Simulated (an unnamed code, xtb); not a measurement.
# Relative energy of two structures of C2H7B2+

We compare X, `[BH+]CBC`, a singlet, with Y, a singlet given by its coordinates. Both are isolated ions in the gas phase, relaxed with B3LYP-D3(BJ)/def2-SVP; the shapes shown needn't be the lowest conformers.

X (Å):

```yaml
atoms:
  - { symbol: C, position_ang: [-0.0991, -0.1648, -2.5427] }
  - { symbol: C, position_ang: [-0.8288, 1.3912, -0.3753] }
  - { symbol: B, position_ang: [-0.0740, -1.6014, -2.4765] }
  - { symbol: B, position_ang: [-0.2524, 0.0724, -0.9195] }
  - { symbol: H, position_ang: [-0.7799, 0.3949, -3.2025] }
  - { symbol: H, position_ang: [0.9520, 0.1912, -2.6889] }
  - { symbol: H, position_ang: [-0.0535, -2.7753, -2.3074] }
  - { symbol: H, position_ang: [0.1013, -0.8229, -0.1866] }
  - { symbol: H, position_ang: [-1.8436, 1.1140, -0.0090] }
  - { symbol: H, position_ang: [-0.9406, 2.2126, -1.0954] }
  - { symbol: H, position_ang: [-0.2930, 1.7279, 0.5276] }
```

Y (Å):

```xyz
11

C    -1.2319    0.2274   -0.7476
C    -1.8855   -0.4972   -2.0069
B     0.4309    0.3104   -1.0050
B    -0.3942   -0.3739   -2.1418
H     0.3136    0.6817   -2.4116
H     1.3856    0.7225   -0.4363
H    -1.5653    1.2705   -0.6670
H    -1.3545   -0.3684    0.1666
H     0.5359   -1.0463   -1.5327
H    -2.5291    0.1466   -2.6142
H    -2.3202   -1.4773   -1.7883
```

Close contacts (Å): C1–C2 1.59, C1–B3 1.68, C1–B4 1.73, C2–B4 1.50, B3–B4 1.56, C1–H7 1.10, C1–H8 1.10, C2–H10 1.09, C2–H11 1.09, B3–H5 1.46, B3–H6 1.19, B3–H9 1.46, B4–H5 1.30, B4–H9 1.30.

Question: Estimate E(Y) − E(X) at the level CCSD(T)/def2-SVP + ΔMP2/def2-TZVPP.

Answer: Calculated at CCSD(T)/def2-SVP + ΔMP2/def2-TZVPP: E(Y) − E(X) = −4.1 kcal/mol, so structure Y lies lower.

Level by level:

```tsv
level	geometry	E(Y) − E(X) (kcal/mol)	departure from the last row (kcal/mol)	job, with rough time for the two
B3LYP-D3(BJ)/def2-SVP	B3LYP-D3(BJ)/def2-SVP	−0.3	+3.8	optimisation, 77 s
HF/def2-SVP	B3LYP-D3(BJ)/def2-SVP	+13.9	+18.0	part of the CCSD(T) run
MP2/def2-SVP	B3LYP-D3(BJ)/def2-SVP	−6.5	−2.4	part of the CCSD(T) run
CCSD(T)/def2-SVP	B3LYP-D3(BJ)/def2-SVP	−4.9	−0.8	single point
CCSD(T)/def2-SVP + ΔMP2/def2-TZVPP	B3LYP-D3(BJ)/def2-SVP	−4.1		single point, 15 s
```

HF/def2-SVP puts the two in the other order. B3LYP-D3(BJ)/def2-SVP finds them nearly level. The largest departure from CCSD(T)/def2-SVP + ΔMP2/def2-TZVPP is that of HF/def2-SVP, 18.0 kcal/mol. Levels run at GFN2-xTB geometries aren't shown. The last row adds to CCSD(T) the change of the MP2 difference between the two basis sets, here +0.8 kcal/mol.

With harmonic frequencies from B3LYP-D3(BJ)/def2-SVP (ideal gas, rigid rotor, one conformer each, 298.15 K, 1 atm): on the last row, ΔE + ΔZPE = −1.3, ΔH = −2.7, ΔG = +0.6 kcal/mol. The free energy reverses the electronic order.

The correlated steps freeze 4 core orbitals. Mirror images aren't counted in ΔG. Run with the unnamed code; the last row on 2 threads of Arm Neoverse V1 on a shared host.

Cost: 12 timed runs behind this (inputs of 11 atoms) needed 0.1 to 90 s of wall time each (median 4.1 s), on 2 threads of Arm Neoverse V1. The machines were shared with other jobs. The unnamed code was a development build.
